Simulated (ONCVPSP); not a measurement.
## neptunium ONCV: all-electron and pseudo phase curves

Np, optimised norm-conserving Vanderbilt (ONCV), made with ONCVPSP 4.0.1 (PBEsol, scalar-relativistic). Core [Xe] 4f14 5d10, reference 5f3.5 6s2 6p6 6d1.5 7s2. Waves: 6s+7s: rc 2.45 bohr, ncon 4, nbas 8, qcut 5.8 1/bohr, 2 projectors; 6p: rc 2.05 bohr, ncon 4, nbas 8, qcut 4.5 1/bohr, 1 projector; 6d: rc 3.80 bohr, ncon 4, nbas 8, qcut 3.5 1/bohr, 1 projector; 5f: rc 1.25 bohr, ncon 4, nbas 7, qcut 9.5 1/bohr, 2 projectors, debl 1.7 Ha. Local part: polynomial inside 1.20 bohr (lpopt 5, dvloc0 0 Ha). Core correction: none.

The phase is arctan(r·R′/R) of the radial function R(r), unwrapped; energies in Ha, scanned from -3 to 5 Ha. A pole is an energy at which the radial function vanishes at the test radius. The pseudo phase is shifted by a multiple of π to meet the all-electron one at the reference energy, and phase errors are pseudo minus all-electron; the curves can meet again beyond the range given. Levels narrower than the energy grid can be missing from the lists of poles.

```csv
channel,radius (bohr),reference energy (Ha),"poles, all-electron","poles, pseudo",unbroken range about the reference energy with phases within 0.05 rad,phase error 1 Ha above the reference energy (rad)
s,2.49,-0.17,"-1.76, 2.66","-1.76, 2.60",below 4.0,-0.001
p,2.08,-0.92,0.11,0.10,below 1.7,-0.002
d,3.86,-0.10,"0.06, 1.66, 4.21","0.08, 1.78, 4.37",below 0.0,+0.083
f,1.27,-0.22,2.56,2.56,the whole range,-0.000
```

Note: ghosts flagged at negative energy: s at -195.9 eV, p at -87.7 eV; GHOST(+) flagged for d at 0.89 eV. A true bound ghost makes a file unfit for plane-wave use.

Phases in the d channel:

```tsv
E (Ha)	all-electron	pseudo
-2.98	1.450	1.450
-2.54	1.439	1.439
-2.10	1.423	1.423
-1.66	1.400	1.400
-1.22	1.363	1.363
-0.78	1.285	1.284
-0.34	0.880	0.877
0.10	-1.619	-1.596
0.54	-2.451	-2.278
0.98	-4.455	-4.398
1.42	-4.659	-4.635
1.86	-4.755	-4.727
2.30	-4.890	-4.821
2.74	-6.371	-5.143
3.18	-7.675	-7.527
3.62	-7.788	-7.755
4.06	-7.840	-7.822
4.50	-7.881	-7.867
4.94	-7.935	-7.919
```

The phases are scanned on a grid, which can step over a narrow ghost, so a range of agreement may be shorter than given.

Timing: the ONCVPSP run behind this took 4.7 s of wall time on one thread (processor not recorded).
